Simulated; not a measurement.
## Nudged elastic band run: Cl3FGe2H4

Input file:

```yaml
crystal:
  periodic: [false, false, false]
  atoms:
    - { symbol: Ge, position_ang: [-0.100757, -0.196231, 0.216967] }
    - { symbol: Ge, position_ang: [-0.040684, -0.207012, 2.669775] }
    - { symbol: H, position_ang: [-0.821058, -1.481296, 3.084049] }
    - { symbol: H, position_ang: [1.427584, -0.26719, 3.126384] }
    - { symbol: H, position_ang: [-0.78155, 1.061006, 3.143512] }
    - { symbol: Cl, position_ang: [1.689893, -0.935977, -0.757586] }
    - { symbol: Cl, position_ang: [-0.436501, 1.854917, -0.586255] }
    - { symbol: Cl, position_ang: [-1.774591, -1.34324, -0.570621] }
    - { symbol: F, position_ang: [1.632219, 1.994961, 1.541955] }
    - { symbol: H, position_ang: [1.057044, 2.308764, 0.85232] }
basis:
  gaussian: { orbitals: def2-SVP }
hamiltonian:
  xc: pbe
neb:
  order_check: false
  images: 5
  f_tol: 0.03
  max_iterations: 60
  final_atoms:
    - { symbol: Ge, position_ang: [0.77612608, 0.1771087, -0.93290398] }
    - { symbol: Ge, position_ang: [-0.37254788, 0.39865546, 3.50402459] }
    - { symbol: H, position_ang: [-1.77171498, -0.24827104, 3.35469909] }
    - { symbol: H, position_ang: [0.7066965, -0.70793001, 3.57409315] }
    - { symbol: H, position_ang: [-0.33339889, 1.24196651, 4.80415725] }
    - { symbol: Cl, position_ang: [1.71829719, -0.26734116, -2.80308973] }
    - { symbol: Cl, position_ang: [-0.77327886, 1.63110923, -1.18033657] }
    - { symbol: Cl, position_ang: [0.02032138, -1.60669769, -0.01663133] }
    - { symbol: F, position_ang: [1.97871799, 0.85012541, 0.12543452] }
    - { symbol: H, position_ang: [-0.09761953, 1.31997659, 2.29105301] }
  initial_path:
    images:
      - { positions_ang: [[-0.100757, -0.196231, 0.216967], [-0.040684, -0.207012, 2.669775], [-0.821058, -1.481296, 3.084049], [1.427584, -0.26719, 3.126384], [-0.78155, 1.061006, 3.143512], [1.689893, -0.935977, -0.757586], [-0.436501, 1.854917, -0.586255], [-1.774591, -1.34324, -0.570621], [1.632219, 1.994961, 1.541955], [1.057044, 2.308764, 0.85232]] }
      - { positions_ang: [[-0.07704216, -0.12146867, 0.14424946], [-0.02010187, -0.14584504, 2.69580461], [-1.0054697, -1.13220808, 3.15052051], [1.31165356, -0.52790986, 3.15981722], [-0.39223656, 1.16858395, 3.19070996], [1.80972296, -0.62541012, -0.76494771], [-0.64026618, 1.86185527, -0.61994115], [-1.55939216, -1.47740962, -0.63166367], [1.43979644, 1.84956704, 1.23865379], [0.98493467, 1.93894714, 1.15729698]] }
      - { positions_ang: [[-0.05332732, -0.04670634, 0.07153192], [0.00048027, -0.08467809, 2.72183422], [-1.18988141, -0.78312017, 3.21699202], [1.19572313, -0.78862972, 3.19325045], [-0.00292311, 1.2761619, 3.23790791], [1.92955292, -0.31484325, -0.77230942], [-0.84403137, 1.86879354, -0.6536273], [-1.34419333, -1.61157924, -0.69270634], [1.24737389, 1.70417308, 0.93535259], [0.91282533, 1.56913028, 1.46227396]] }
      - { positions_ang: [[-0.02961248, 0.02805599, -0.00118563], [0.0210624, -0.02351113, 2.74786382], [-1.37429311, -0.43403225, 3.28346353], [1.07979269, -1.04934958, 3.22668367], [0.38639033, 1.38373985, 3.28510587], [2.04938287, -0.00427637, -0.77967113], [-1.04779655, 1.8757318, -0.68731345], [-1.12899449, -1.74574886, -0.75374901], [1.05495133, 1.55877911, 0.63205138], [0.840716, 1.19931342, 1.76725094]] }
      - { positions_ang: [[0.23896704, 0.07774023, -0.31175841], [-0.11014102, 0.11721107, 2.99991741], [-1.50676707, -0.37211185, 3.30720872], [0.9554273, -0.93554306, 3.34248683], [0.14646059, 1.33648207, 3.79145633], [1.93902098, -0.09196463, -1.454144], [-0.95629065, 1.79419095, -0.85165449], [-0.7458892, -1.69939847, -0.50804312], [1.36287355, 1.32256121, 0.46317909], [0.52793749, 1.23953448, 1.94185163]] }
      - { positions_ang: [[0.50754656, 0.12742447, -0.6223312], [-0.24134445, 0.25793326, 3.251971], [-1.63924102, -0.31019144, 3.3309539], [0.8310619, -0.82173653, 3.45828999], [-0.09346915, 1.28922429, 4.29780679], [1.82865908, -0.17965289, -2.12861686], [-0.86478475, 1.71265009, -1.01599553], [-0.36278391, -1.65304808, -0.26233722], [1.67079577, 1.08634331, 0.29430681], [0.21515898, 1.27975554, 2.11645232]] }
      - { positions_ang: [[0.77612608, 0.1771087, -0.93290398], [-0.37254788, 0.39865546, 3.50402459], [-1.77171498, -0.24827104, 3.35469909], [0.7066965, -0.70793001, 3.57409315], [-0.33339889, 1.24196651, 4.80415725], [1.71829719, -0.26734116, -2.80308973], [-0.77327886, 1.63110923, -1.18033657], [0.02032138, -1.60669769, -0.01663133], [1.97871799, 0.85012541, 0.12543452], [-0.09761953, 1.31997659, 2.29105301]] }
```

Command:

```bash
$ dft run input.yaml --threads 4 --pin off --max-ram 5120MiB --backend cpu --events-out ev --progress --plain --runs-dir out
```

Output, in part (warnings, iteration lines, the closing report on the highest movable image, with atoms numbered from 0):

```
NEB end point (image 0): max|allowed force component| = 6.382e-3 eV/Å (the criterion of neb.relax_end_points is 1.000e-2)
NEB end point (image 6): max|allowed force component| = 2.192e-2 eV/Å (the criterion of neb.relax_end_points is 1.000e-2)
NEB iter   1: max|band force component| = 2.096e2 eV/Å  barrier→ = 26.0922 eV  barrier← = 26.0029 eV  Δτ_max = 0.2000 Å  (191 SCF iters)
NEB iter   2: max|band force component| = 7.600e1 eV/Å  barrier→ = 8.7238 eV  barrier← = 8.6346 eV  Δτ_max = 0.2000 Å  (159 SCF iters)
NEB iter   3: max|band force component| = 4.050e1 eV/Å  barrier→ = 4.2079 eV  barrier← = 4.1186 eV  Δτ_max = 0.2000 Å  (144 SCF iters)
NEB iter   4: max|band force component| = 1.329e1 eV/Å  barrier→ = 1.4532 eV  barrier← = 1.3640 eV  Δτ_max = 0.1889 Å  (147 SCF iters)
NEB iter   5: max|band force component| = 3.990e0 eV/Å  barrier→ = 1.1740 eV  barrier← = 1.0848 eV  Δτ_max = 0.1904 Å  (141 SCF iters)
NEB iter   6: max|band force component| = 2.203e0 eV/Å  barrier→ = 1.1844 eV  barrier← = 1.0952 eV  Δτ_max = 0.1868 Å  (143 SCF iters)
NEB iter   7: max|band force component| = 3.006e0 eV/Å  barrier→ = 1.0658 eV  barrier← = 0.9765 eV  Δτ_max = 0.1004 Å  (142 SCF iters)
NEB iter   8: max|band force component| = 1.969e0 eV/Å  barrier→ = 1.0198 eV  barrier← = 0.9305 eV  Δτ_max = 0.0502 Å  (134 SCF iters)
NEB iter   9: max|band force component| = 8.459e-1 eV/Å  barrier→ = 1.0093 eV  barrier← = 0.9200 eV  Δτ_max = 0.1008 Å  (128 SCF iters)
NEB iter  10: max|band force component| = 4.670e-1 eV/Å  barrier→ = 0.9897 eV  barrier← = 0.9005 eV  CI = image 4  Δτ_max = 0.2000 Å  (130 SCF iters)
NEB iter  11: max|band force component| = 9.072e-1 eV/Å  barrier→ = 1.2586 eV  barrier← = 1.1693 eV  CI = image 4  Δτ_max = 0.1017 Å  (148 SCF iters)
NEB iter  12: max|band force component| = 1.091e0 eV/Å  barrier→ = 1.4236 eV  barrier← = 1.3344 eV  CI = image 4  Δτ_max = 0.2000 Å  (132 SCF iters)
NEB iter  13: max|band force component| = 1.402e0 eV/Å  barrier→ = 1.9615 eV  barrier← = 1.8723 eV  CI = image 4  Δτ_max = 0.1000 Å  (144 SCF iters)
NEB iter  14: max|band force component| = 9.251e-1 eV/Å  barrier→ = 1.9918 eV  barrier← = 1.9026 eV  CI = image 4  Δτ_max = 0.1926 Å  (134 SCF iters)
NEB iter  15: max|band force component| = 4.150e-1 eV/Å  barrier→ = 1.9495 eV  barrier← = 1.8603 eV  CI = image 4  Δτ_max = 0.1953 Å  (138 SCF iters)
NEB iter  16: max|band force component| = 3.731e-1 eV/Å  barrier→ = 1.9236 eV  barrier← = 1.8344 eV  CI = image 4  Δτ_max = 0.0652 Å  (138 SCF iters)
NEB iter  17: max|band force component| = 2.612e-1 eV/Å  barrier→ = 1.9166 eV  barrier← = 1.8273 eV  CI = image 4  Δτ_max = 0.0383 Å  (132 SCF iters)
NEB iter  18: max|band force component| = 1.561e-1 eV/Å  barrier→ = 1.9135 eV  barrier← = 1.8242 eV  CI = image 4  Δτ_max = 0.0334 Å  (132 SCF iters)
NEB iter  19: max|band force component| = 7.801e-2 eV/Å  barrier→ = 1.9124 eV  barrier← = 1.8231 eV  CI = image 4  Δτ_max = 0.0190 Å  (133 SCF iters)
NEB iter  20: max|band force component| = 9.729e-2 eV/Å  barrier→ = 1.9119 eV  barrier← = 1.8227 eV  CI = image 4  Δτ_max = 0.0095 Å  (135 SCF iters)
NEB iter  21: max|band force component| = 4.270e-2 eV/Å  barrier→ = 1.9118 eV  barrier← = 1.8225 eV  CI = image 4  Δτ_max = 0.0104 Å  (123 SCF iters)
NEB iter  22: max|band force component| = 2.090e-2 eV/Å  barrier→ = 1.9117 eV  barrier← = 1.8224 eV  CI = image 4  Δτ_max = 0.0000 Å  (265 SCF iters)
Total energy: -153325.07204869 eV, -5634.5924703227 hartree
Atom 0 at     0.285808     0.298873    -0.035137 Å, force     0.002970    -0.006662     0.012991 eV/Å
Atom 1 at    -0.017162     0.083152     2.831156 Å, force    -0.000743    -0.003638     0.000607 eV/Å
Atom 2 at    -1.551882    -0.047091     2.767446 Å, force    -0.005542     0.000940    -0.001160 eV/Å
Atom 3 at     0.695424    -1.266242     3.050919 Å, force    -0.001148    -0.004751    -0.000169 eV/Å
Atom 4 at     0.384435     1.097149     3.945752 Å, force     0.000582    -0.001377    -0.002055 eV/Å
Atom 5 at     1.976274    -0.207392    -1.283084 Å, force     0.001259     0.003651     0.001467 eV/Å
Atom 6 at    -1.255603     1.480159    -0.972650 Å, force    -0.000210     0.000075     0.003193 eV/Å
Atom 7 at    -0.672820    -1.693285     0.124207 Å, force     0.004140     0.011349     0.001436 eV/Å
Atom 8 at     1.244366     1.884874     0.680106 Å, force    -0.005682    -0.005633    -0.013586 eV/Å
Atom 9 at     0.762758     1.158503     1.611786 Å, force     0.004374     0.006045    -0.002724 eV/Å
Dipole moment:    -0.048982    -0.044341     0.448251 e Å
```

The run converged. Neighbouring images differ by up to 1.7 eV, so the band resolves the path poorly. A vibrational analysis at the climbing image gives one clearly imaginary mode, 899i cm⁻¹: a first-order saddle point. The orbitals stay closed-shell, which can raise the energy where a bond breaks towards radicals; this wasn't checked here.

Final band (atoms are numbered from 1 in the order of the input):

```tsv
image	path coordinate (Å)	energy (eV)	Ge1–Ge2 (Å)	F9–H10 (Å)	Ge1–F9 (Å)
0	0.00	0.00	2.45	0.95	3.09
1	1.43	0.06	2.45	0.95	3.05
2	2.85	0.13	2.45	0.94	3.03
3	4.28	0.44	2.47	0.94	2.71
4	5.71	1.91	2.89	1.28	1.99
5	7.56	0.26	4.08	2.08	1.74
6	9.41	0.09	4.59	3.04	1.74
```

Time of the run: 3.4 min on 4 threads of Arm Neoverse V2, on a shared host, peak memory 0.26 GiB.
